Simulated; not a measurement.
Exchange energies: the exact (Fock) value of the Kohn-Sham orbitals and density-functional approximations, in hartree. Species: Ge4+ [Ar] 3d10; N5+ [He]; No+ [Rn] 5f14 7s1; Ir49+ [Ar] 3d10; In3+ [Kr] 4d10. Calculated with a radial shooting solver on a logarithmic mesh with Libxc functionals: non-relativistic Kohn-Sham, PBE, spin-polarised, spherical densities, point nucleus. Every spin shell is full or empty, so the densities are truly spherical. Functionals are evaluated on that one density, not self-consistently.

functional      Ge4+       N5+       No+     Ir49+      In3+
exact       -76.3357  -4.13997  -511.626  -230.397  -153.158
LDA          -71.909   -3.5558   -494.44   -217.98   -145.59
PBEsol       -74.367   -3.8861   -503.52   -224.38   -149.61
RPBE         -76.294   -4.1345   -510.63   -229.34   -152.76
PW86         -76.450   -4.1381   -509.43   -229.16   -152.81
WC           -75.588   -3.9821   -508.97   -227.58   -151.76
revTPSS      -75.807   -4.1444   -507.29   -227.70   -151.72
MS2          -76.071   -4.1475   -508.34   -228.40   -152.23
Tao-Mo       -75.904   -4.1476   -507.59   -227.90   -151.88

Timing: 5 timed runs behind this needed 0.06 to 0.34 s of wall time each (median 0.14 s), on one thread (processor not recorded).
